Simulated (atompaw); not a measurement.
# Pseudopotential generation for Sb (Z = 51): PAW (atompaw), PBE, scalar-relativistic.

* Element: Sb
* Generator: atompaw 4.2.0.5
* Type: PAW
* Functional: PBE
* Relativity: scalar-relativistic
* Frozen core: [Kr]
* Valence charge: 15
* Reference configuration: 4d10 5s2 5p3
* Partial waves: 5s (bound): rc 2.00 bohr; 5s channel at 1.9 Ry: rc 2.00 bohr; 5p (bound): rc 2.80 bohr; 5p channel at 0.55 Ry: rc 2.80 bohr; 4d (bound): rc 1.70 bohr; 4d channel at -1.5 Ry: rc 1.70 bohr
* Local potential: troulliermartins scheme with l = 3 at 0 Ry, radius 2.60 bohr
* Core correction: smooth core density matched at 2.40 bohr
* Augmentation charge: sinc compensation charge, radius 2.10 bohr; PAW radius 2.80 bohr; waves and projectors: custom polynom vanderbiltortho

Question: Does this generation succeed?

Answer: No. atompaw 4.2.0.5 stopped with "atompaw: The overlap operator has at least one negative eigenvalue!": the overlap operator built from these waves and projectors is not positive definite.

The atompaw run behind this lasted 5.9 s of wall time on one thread (processor not recorded).
